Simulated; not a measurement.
Consider the redistribution: `N[SiH2]O[SiH2]N` + `CB(C)C=O` → `CB(C)[SiH2]N` + `N[SiH2]OC=O`.

Program: an electronic-structure code. Geometries: PBE0-D4/def2-TZVP. ΔE: electronic, gas phase. CCSD(T)/CBS adds triple-zeta CCSD(T) − MP2 to the extrapolated MP2 energy (def2 sets, frozen cores). Functionals use def2-TZVPP. B3LYP here is the variant with VWN-RPA as its local correlation; programs differ in this. One conformer a species, not always the lowest.

`N[SiH2]O[SiH2]N`:

Z-matrix (Å, degrees):
```
Si
O 1 1.635
N 1 1.704 2 114.6
H 1 1.484 2 108.0 3 119.4
H 1 1.484 2 108.0 3 -119.3
Si 2 1.635 1 152.0 3 -176.8
H 3 1.007 1 121.1 2 -74.7
H 3 1.007 1 121.1 2 74.7
N 6 1.704 2 114.6 1 175.5
H 6 1.484 2 108.0 1 56.2
H 6 1.484 2 108.0 1 -65.2
H 9 1.007 6 121.1 2 -74.7
H 9 1.007 6 121.1 2 74.7
```

`CB(C)C=O`:

```xyz
12

C    -1.401    0.516    0.321
B     0.058    0.046    0.037
C     0.445   -1.405   -0.379
C     1.220    1.119    0.121
O     1.495    1.802   -0.843
H    -1.507    0.611    1.412
H    -2.169   -0.183   -0.017
H    -1.604    1.512   -0.080
H    -0.317   -2.153   -0.155
H     1.416   -1.741   -0.005
H     0.548   -1.371   -1.475
H     1.816    1.248    1.062
```

`CB(C)[SiH2]N`:

Cartesian coordinates in Å:
```
C -1.681 -0.253 -0.323
B -0.382 0.137 0.451
C -0.479 0.741 1.890
Si 1.457 -0.146 -0.361
N 1.591 -0.621 -2.023
H -2.588 0.255 0.020
H -1.829 -1.324 -0.101
H -1.607 -0.188 -1.412
H 0.403 0.612 2.522
H -0.583 1.827 1.731
H -1.373 0.433 2.442
H 2.246 1.117 -0.232
H 2.147 -1.187 0.465
H 1.171 -1.484 -2.331
H 1.508 0.083 -2.738
```

`N[SiH2]OC=O`:

```xyz
10

N    -0.290    1.496   -1.311
Si   -0.592    0.225   -0.228
O     0.886   -0.377    0.376
C     0.862   -1.381    1.243
O    -0.136   -1.911    1.646
H    -0.038    2.416   -0.990
H     0.033    1.326   -2.249
H    -1.248   -0.876   -0.960
H    -1.354    0.752    0.921
H     1.877   -1.671    1.552
```

```
             level  ΔE (kcal/mol)  difference from CCSD(T)/CBS
           PBE0-D4           26.0                         -5.2
           ωB97X-V           28.3                         -2.9
           ωB97M-V           30.0                         -1.2
            B2PLYP           31.0                         -0.2
               PBE           24.3                         -6.9
            r2SCAN           27.7                         -3.5
              PBE0           26.3                         -4.9
             B3LYP           30.4                         -0.8
    MP2/def2-TZVPP           31.3                          0.1
CCSD(T)/def2-TZVPP           30.0                         -1.2
       CCSD(T)/CBS           31.2                            0
```

Largest T1 diagnostic among the species: 0.015.

From PBE to PBE0 (25 % exact exchange), in def2-TZVPP and without D4, ΔE moves by +2.0 kcal/mol. In def2-TZVPP, CCSD(T) changes the Hartree–Fock value by −4.7 kcal/mol (the triples alone add −1.2 kcal/mol) and MP2 changes it by −3.4 kcal/mol.

CCSD(T)/CBS has its own doubt, a few kJ/mol and more with outer-core shells, so smaller differences from it don't rank the levels.

Wall-clock times of runs on species here (10 to 15 atoms): PBE0-D4/def2-TZVPP single point (4 runs), 1.4 to 9.5 s each on 2 to 4 threads; wB97X-V/def2-TZVPP single point (4 runs), 3.1 to 32 s each on 2 to 4 threads; B97M-V/def2-TZVPP single point (3 runs), 8 to 17 s each on 2 to 4 threads; PBE0-D4/def2-TZVP relaxation (4 runs), 14 s to 3.5 min each on 2 to 4 threads, plus one NVIDIA H100 GPU for one of the runs; CCSD(T)/def2-TZVPP single point (4 runs), 17 s to 7.3 min each on 2 to 4 threads, plus one NVIDIA H100 GPU for one of the runs; PBE0-D4/def2-TZVP vibrational analysis (2 runs), 3.1 to 4.7 min each on 4 threads. They ran on Intel Xeon 6975P-C or Intel Xeon at 2.5 GHz (where recorded). Some hosts and some GPUs were shared, and the program was a development build.
